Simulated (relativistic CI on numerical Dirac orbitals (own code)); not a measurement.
## Calculated levels, Db LVII

Calculated at this level of theory: Dirac-Coulomb-Breit CI, KLI orbitals optimised for each configuration, model QED (radiative potential, 1s self-energy scaled to tabulated hydrogen-like ionisation energies), unscaled Slater integrals (own radial code, finite nucleus).

CI space (outside the closed core [Ar] 3d10): 4s²4p⁶4d¹⁰4f³, 4s²4p⁶4d⁹4f⁴, 4s²4p⁵4d¹⁰4f⁴, 4s²4p⁶4d¹⁰4f²5s, 4s²4p⁶4d¹⁰4f²5p, 4s²4p⁶4d¹⁰4f5s², 4s4p⁶4d¹⁰4f⁴, 4s²4p⁶4d⁹4f³5s, 4s²4p⁶4d¹⁰4f5s5p, 4s²4p⁶4d¹⁰4f²5d, 4s²4p⁶4d⁹4f²5s², 4s²4p⁶4d¹⁰4f²6s, 4s4p⁶4d¹⁰4f²5s². Levels of other configurations are missing.

The lowest level is 4s²4p⁶4d¹⁰4f³ ⁴I°9/2, with 57 % of that term; Hund's rules for 4s²4p⁶4d¹⁰4f³ give ⁴I° with J = 9/2, in agreement.

```csv
No.,Configuration,Term,J,E (cm⁻¹),%,Lifetime (s),jj configuration (%)
1,4s²4p⁶4d¹⁰4f³,⁴I°,9/2,0,57,,4f5/2^3 (98)
2,4s²4p⁶4d¹⁰4f³,²D°,3/2,77640,44,,4f5/2^3 (98)
3,4s²4p⁶4d¹⁰4f³,⁴G°,5/2,127989,40,1.63e-02,4f5/2^3 (97)
4,4s²4p⁶4d¹⁰4f³,⁴I°,11/2,232792,86,2.77e-06,4f5/2^2 4f7/2 (99)
5,4s²4p⁶4d¹⁰4f³,²G°,9/2,271861,35,4.59e-06,4f5/2^2 4f7/2 (98)
6,4s²4p⁶4d¹⁰4f³,²K°,13/2,299312,58,2.63e-04,4f5/2^2 4f7/2 (96)
7,4s²4p⁶4d¹⁰4f³,⁴F°,5/2,302373,63,5.07e-06,4f5/2^2 4f7/2 (99)
8,4s²4p⁶4d¹⁰4f³,²G°,7/2,305474,54,1.74e-05,4f5/2^2 4f7/2 (99)
9,4s²4p⁶4d¹⁰4f³,⁴S°,3/2,305512,35,5.39e-06,4f5/2^2 4f7/2 (99)
10,4s²4p⁶4d¹⁰4f³,²L°,15/2,334308,49,3.17e-03,4f5/2^2 4f7/2 (97)
11,4s²4p⁶4d¹⁰4f³,⁴G°,7/2,342103,58,4.15e-06,4f5/2^2 4f7/2 (98)
12,4s²4p⁶4d¹⁰4f³,⁴D°,5/2,364015,38,4.33e-06,4f5/2^2 4f7/2 (98)
13,4s²4p⁶4d¹⁰4f³,⁴D°,1/2,364153,65,5.97e-06,4f5/2^2 4f7/2 (99)
14,4s²4p⁶4d¹⁰4f³,⁴D°,3/2,365149,42,1.21e-05,4f5/2^2 4f7/2 (97)
15,4s²4p⁶4d¹⁰4f³,²I°,11/2,366031,44,8.00e-05,4f5/2^2 4f7/2 (98)
16,4s²4p⁶4d¹⁰4f³,²H°,9/2,395686,39,1.15e-04,4f5/2^2 4f7/2 (92)
17,4s²4p⁶4d¹⁰4f³,⁴I°,13/2,495876,70,1.74e-06,4f5/2 4f7/2^2 (97)
18,4s²4p⁶4d¹⁰4f³,⁴D°,7/2,512376,41,1.38e-05,4f5/2^2 4f7/2 (82)
19,4s²4p⁶4d¹⁰4f³,²H°,9/2,536298,41,2.09e-06,4f5/2 4f7/2^2 (99)
20,4s²4p⁶4d¹⁰4f³,⁴I°,15/2,545569,48,3.85e-06,4f5/2 4f7/2^2 (92)
21,4s²4p⁶4d¹⁰4f³,²H°,11/2,547629,66,3.68e-06,4f5/2 4f7/2^2 (97)
22,4s²4p⁶4d¹⁰4f³,⁴F°,7/2,551039,46,2.41e-06,4f5/2 4f7/2^2 (96)
23,4s²4p⁶4d¹⁰4f³,⁴S°,3/2,561892,41,2.27e-06,4f5/2 4f7/2^2 (99)
24,4s²4p⁶4d¹⁰4f³,²D°,5/2,584798,67,3.59e-06,4f5/2 4f7/2^2 (99)
25,4s²4p⁶4d¹⁰4f³,⁴G°,9/2,586949,49,2.43e-06,4f5/2 4f7/2^2 (96)
26,4s²4p⁶4d¹⁰4f³,²I°,11/2,604821,38,4.27e-06,4f5/2 4f7/2^2 (98)
27,4s²4p⁶4d¹⁰4f³,²P°,1/2,605196,65,3.66e-06,4f5/2 4f7/2^2 (99)
28,4s²4p⁶4d¹⁰4f³,²I°,13/2,609880,85,6.35e-06,4f5/2 4f7/2^2 (99)
29,4s²4p⁶4d¹⁰4f³,²L°,17/2,618312,100,6.94e-06,4f5/2 4f7/2^2 (100)
30,4s²4p⁶4d¹⁰4f³,²D°,3/2,627898,46,1.99e-06,4f5/2 4f7/2^2 (98)
31,4s²4p⁶4d¹⁰4f³,²F°,5/2,641613,48,1.63e-06,4f5/2 4f7/2^2 (99)
32,4s²4p⁶4d¹⁰4f³,⁴D°,7/2,662618,36,3.23e-06,4f5/2 4f7/2^2 (86)
33,4s²4p⁶4d¹⁰4f³,²G°,9/2,686924,73,5.22e-06,4f5/2 4f7/2^2 (93)
34,4s²4p⁶4d¹⁰4f³,²F°,7/2,714039,47,4.85e-06,4f5/2 4f7/2^2 (94)
35,4s²4p⁶4d¹⁰4f³,²K°,15/2,777231,48,1.73e-06,4f7/2^3 (95)
36,4s²4p⁶4d¹⁰4f³,²F°,5/2,800680,56,2.79e-06,4f5/2 4f7/2^2 (80)
37,4s²4p⁶4d¹⁰4f³,²G°,9/2,813020,50,1.68e-06,4f7/2^3 (96)
38,4s²4p⁶4d¹⁰4f³,²H°,11/2,840329,51,1.65e-06,4f7/2^3 (97)
39,4s²4p⁶4d¹⁰4f³,²D°,3/2,844653,43,1.60e-06,4f7/2^3 (99)
40,4s²4p⁶4d¹⁰4f³,²F°,5/2,938386,56,1.65e-06,4f7/2^3 (80)
41,4s²4p⁶4d¹⁰4f³,²F°,7/2,974794,62,1.20e-06,4f7/2^3 (93)
42,4s²4p⁶4d⁹4f⁴,⁴H,9/2,2944378,21,1.70e-10,4d5/2^5 4f5/2^4 (96)
43,4s²4p⁶4d⁹4f⁴,⁴H,7/2,2965289,21,2.43e-10,4d5/2^5 4f5/2^4 (92)
44,4s²4p⁶4d⁹4f⁴,⁴I,11/2,2987362,20,3.94e-10,4d5/2^5 4f5/2^4 (95)
45,4s²4p⁶4d⁹4f⁴,⁴G,5/2,2993295,23,2.04e-10,4d5/2^5 4f5/2^4 (92)
```

Energies count from the lowest computed level; ° marks odd parity; lifetimes are radiative, by E1, M1, E2, M2 decay to levels of this space only; some are left blank where a channel outside the calculation adds to the decay or the decay crosses a small, uncertain gap. Filled j subshells are mostly left out of the jj labels.

The mean weight of the leading LS term, summed over parents, in these 45 levels is 50 %, and that of the leading jj configuration (from the same eigenvectors) 96 %, so jj coupling describes them better and the LS labels are nominal.

At this charge energies of transitions that change n are usually good to better than 1 %, and those within a shell (Δn = 0) to a few per cent.

LS names give the leading component of a level, which can be under half, so a name can repeat, a term be missing and a line seem to break the LS rules.

Run time: the run behind this needed 1.4 s of wall time on one thread (processor not recorded).
